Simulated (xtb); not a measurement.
H₉NSi₃, charge +2, triplet, geometry from GFN2-xTB of the parent state (a state made from the parent by changing its charge; the spin is typed, not shown lowest); GFN1-xTB in xtb.

The xtb input:
```
$ xtb mol.xyz --gfn 1 --chrg 2 --uhf 2 --json

# file mol.xyz
13

Si     0.29588846     1.70251023     0.48373777
N     -0.00000000     0.00000000     0.00000000
Si    -1.65400544    -0.53010415    -0.45094223
Si     1.35811698    -1.17240608    -0.03279554
H     -1.01382701     2.33135297     0.38956111
H      0.85534829     1.52194590     1.82432035
H      1.30231079     2.10473084    -0.50017945
H     -1.95043645     0.38073295    -1.55785906
H     -1.49893954    -1.94102467    -0.77486335
H     -2.39739895    -0.20205199     0.76664074
H      0.87160691    -2.19407132     0.89578860
H      1.31856941    -1.61128638    -1.42871119
H      2.51276655    -0.39032830     0.38530224
```

### Question
What does xtb print? Leave out banner, timings and long lists.

### Answer

```
   ID    Z sym.   atoms
    1   14 Si     1, 3, 4
    2    7 N      2
    3    1 H      5-13

           -------------------------------------------------
          |                Calculation Setup                |
           -------------------------------------------------

           -------------------------------------------------
          |                 G F N 1 - x T B                 |
           -------------------------------------------------

          ...................................................
          :                      SETUP                      :
          :.................................................:
          :  # basis functions                  52          :
          :  # atomic orbitals                  49          :
          :  # shells                           29          :
          :  # electrons                        24          :
          :  # halogen bonds                     0          :
          :  max. iterations                   250          :
          :  Hamiltonian                  GFN1-xTB          :
          :  restarted?                      false          :
          :  GBSA solvation                  false          :
          :  PC potential                    false          :
          :  electronic temp.          300.0000000     K    :
          :  accuracy                    1.0000000          :
          :  -> integral cutoff          0.2500000E+02      :
          :  -> integral neglect         0.1000000E-07      :
          :  -> SCF convergence          0.1000000E-05 Eh   :
          :  -> wf. convergence          0.2000000E-04 e    :
          :  Broyden damping             0.4000000          :
          :  net charge                          2          :
          :  unpaired electrons                  2          :
          ...................................................

 iter      E             dE          RMSdq      gap      omega  full diag
   1    -12.5069052 -0.125069E+02  0.609E+00    6.42       0.0  T
   2    -12.5671762 -0.602710E-01  0.391E+00    6.00       1.0  T
   3    -12.4879321  0.792441E-01  0.260E+00    5.21       1.0  T
   4    -12.5969270 -0.108995E+00  0.818E-01    5.73       1.0  T
   5    -12.6006295 -0.370251E-02  0.174E-01    5.72       1.0  T
   6    -12.6007486 -0.119054E-03  0.532E-02    5.69       1.0  T
   7    -12.6007564 -0.786093E-05  0.138E-02    5.71       2.0  T
   8    -12.6007590 -0.257750E-05  0.461E-03    5.70       6.0  T
   9    -12.6007590  0.245027E-07  0.460E-03    5.70       6.0  T
  10    -12.6007592 -0.193341E-06  0.343E-03    5.70       8.1  T
  11    -12.6007593 -0.160970E-06  0.220E-04    5.70     125.9  T
  12    -12.6007593 -0.127878E-09  0.128E-04    5.70     216.3  T
  13    -12.6007593 -0.577673E-09  0.390E-06    5.70    7113.5  T

   *** convergence criteria satisfied after 13 iterations ***

 transition dipole moment (au) for excitation:          12          13
     X       Y       Z
  -0.0000  -0.0000   0.0000  total (au/Debye):    0.000   0.000
 dE (eV)             :    0.658
 oscillator strength :  0.96352E-13

         :::::::::::::::::::::::::::::::::::::::::::::::::::::
         ::                     SUMMARY                     ::
         :::::::::::::::::::::::::::::::::::::::::::::::::::::
         :: total energy             -12.498009314123 Eh    ::
         :: gradient norm              0.020056207289 Eh/a0 ::
         :: HOMO-LUMO gap              5.702194453652 eV    ::
         ::.................................................::
         :: SCC energy               -12.600759337900 Eh    ::
         :: -> electrostatic           0.309786364072 Eh    ::
         :: repulsion energy           0.108256091329 Eh    ::
         :: dispersion energy         -0.005506067552 Eh    ::
         :: halogen bond corr.         0.000000000000 Eh    ::
         :: add. restraining           0.000000000000 Eh    ::
         :: total charge               2.000000000101 e     ::
         :::::::::::::::::::::::::::::::::::::::::::::::::::::

           -------------------------------------------------
          |                Property Printout                |
           -------------------------------------------------

    * Orbital Energies and Occupations

         #    Occupation            Energy/Eh            Energy/eV
      -------------------------------------------------------------
         1        2.0000           -1.0932364             -29.7485
         2        2.0000           -0.9779990             -26.6127
         3        2.0000           -0.9779990             -26.6127
         4        2.0000           -0.9376133             -25.5138
         5        2.0000           -0.8289903             -22.5580
         6        2.0000           -0.8187092             -22.2782
         7        2.0000           -0.8187092             -22.2782
         8        1.9733           -0.7930133             -21.5790
         9        1.9733           -0.7930133             -21.5790
        10        1.8874           -0.7915597             -21.5394
        11        1.5830           -0.7899165             -21.4947
        12        1.5830           -0.7899165             -21.4947
        13        1.0000           -0.7657381             -20.8368 (HOMO)
        14                         -0.5561864             -15.1346 (LUMO)
        15                         -0.5468435             -14.8804
        16                         -0.5468435             -14.8804
        17                         -0.5380402             -14.6408
        18                         -0.5380401             -14.6408
        19                         -0.5291387             -14.3986
        20                         -0.4985276             -13.5656
        21                         -0.4985276             -13.5656
        22                         -0.4753015             -12.9336
        23                         -0.4045072             -11.0072
        24                         -0.4045072             -11.0072
       ...                                ...                  ...
        49                          1.2359088              33.6308
      -------------------------------------------------------------
                  HL-Gap            0.2095518 Eh            5.7022 eV
             Fermi-level           -0.7252802 Eh          -19.7359 eV

  Mulliken/CM5 charges         n(s)   n(p)   n(d)
     1Si    0.57075  0.34620   1.340  1.421  0.668
     2N    -0.31670 -0.45126   1.545  3.771  0.000
     3Si    0.57075  0.34620   1.340  1.421  0.668
     4Si    0.57075  0.34620   1.340  1.421  0.668
     5H     0.06999  0.16104   0.930  0.000  0.000
     6H     0.06575  0.15492   0.934  0.000  0.000
     7H     0.06575  0.15492   0.934  0.000  0.000
     8H     0.06575  0.15492   0.934  0.000  0.000
     9H     0.06999  0.16104   0.930  0.000  0.000
    10H     0.06575  0.15492   0.934  0.000  0.000
    11H     0.06575  0.15492   0.934  0.000  0.000
    12H     0.06575  0.15492   0.934  0.000  0.000
    13H     0.06999  0.16104   0.930  0.000  0.000

Wiberg/Mayer (AO) data.
largest (>0.10) Wiberg bond orders for each atom

 ---------------------------------------------------------------------------
     #   Z sym  total        # sym  WBO       # sym  WBO       # sym  WBO
 ---------------------------------------------------------------------------
     1  14 Si   3.691 --     2 N    0.979     6 H    0.775     7 H    0.775
                             5 H    0.763     3 Si   0.143     4 Si   0.143
     2   7 N    3.245 --     3 Si   0.979     1 Si   0.979     4 Si   0.979
     3  14 Si   3.691 --     2 N    0.979    10 H    0.775     8 H    0.775
                             9 H    0.763     1 Si   0.143     4 Si   0.143
     4  14 Si   3.691 --     2 N    0.979    11 H    0.775    12 H    0.775
                            13 H    0.763     1 Si   0.143     3 Si   0.143
     5   1 H    0.851 --     1 Si   0.763
     6   1 H    0.932 --     1 Si   0.775
     7   1 H    0.932 --     1 Si   0.775
     8   1 H    0.932 --     3 Si   0.775
     9   1 H    0.851 --     3 Si   0.763
    10   1 H    0.932 --     3 Si   0.775
    11   1 H    0.932 --     4 Si   0.775
    12   1 H    0.932 --     4 Si   0.775
    13   1 H    0.851 --     4 Si   0.763
 ---------------------------------------------------------------------------

Topologies differ in total number of bonds
Writing topology from bond orders to xtbtopo.mol

 dipole moment from electron density (au)
     X       Y       Z
  -0.0000  -0.0000  -0.0000  total (Debye):    0.000

           -------------------------------------------------
          | TOTAL ENERGY              -12.498009314123 Eh   |
          | GRADIENT NORM               0.020056207289 Eh/α |
          | HOMO-LUMO GAP               5.702194453652 eV   |
           -------------------------------------------------

normal termination of xtb
```
